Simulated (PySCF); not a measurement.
A survey of ¹⁹F NMR shifts

All values are calculated (PySCF 2.14.0 with density-fitted response routines): GIAO PBE0/pcSseg-1 shieldings, GFN2-xTB geometry. One averaged value for each set of equivalent atoms, non-relativistic, one conformer, no solvent.

Shieldings were converted by a linear fit to measured shifts: ¹⁹F (scatter 6.0 ppm rms, 7.0 ppm with the 5 outliers that the fit left out vs CFCl3, solution or neat liquid, with a term for F on sp3 carbon). A few per cent of atoms miss by over 2 rms, more outside the fitted compound classes.

(1) Give the ¹⁹F shifts of `COC(F)(F)C(F)F`, `CO/C=C(/C)O[SiH2]CF`, `C/C(=C/CO)O[SiH2]CF`.

(2) Order these by ¹⁹F shift, lowest first.
A. CCC(C)(C)CF
B. C=C1C[C@H]1C(=O)C(F)(F)F
C. O=CCC1=C[C@@H]1C(F)(F)F
D. C=CCC(=C=O)C(F)(F)F
E. CC(C)OC(=O)[SiH2]CF
F. C=N[C@@H]1[C@@H](F)[C@H]1S

## Answers

(1) 
```csv
compound,environment,δ (ppm)
[CH3:1][O:2][C:3]([F:4])([F:5])[CH:6]([F:7])[F:8],F4/5: fluorine of a CF2 group (×2),-99.1
[CH3:1][O:2][C:3]([F:4])([F:5])[CH:6]([F:7])[F:8],F7/8: fluorine of a CF2 group (×2),-135.2
CO/C=C(/C)O[SiH2]CF,fluorine on an sp3 carbon,-279.3
C/C(=C/CO)O[SiH2]CF,fluorine on an sp3 carbon,-274.0
```

(2) E (-275.0 ppm, fluorine on an sp3 carbon), A (-226.4 ppm, fluorine on an sp3 carbon), F (-214.5 ppm, fluorine on an sp3 carbon), B (-78.6 ppm, fluorine of a CF3 group), C (-68.8 ppm, fluorine of a CF3 group), D (-52.2 ppm, fluorine of a CF3 group).

Cost: 9 timed runs behind this (PBE0/pcSseg-1 NMR shielding; inputs of 12 to 20 atoms) took 12 to 90 s of wall time each (median 34 s), on one thread of various AMD EPYC and Arm Neoverse processors (where recorded). Some hosts were shared with other jobs, which can slow a run.
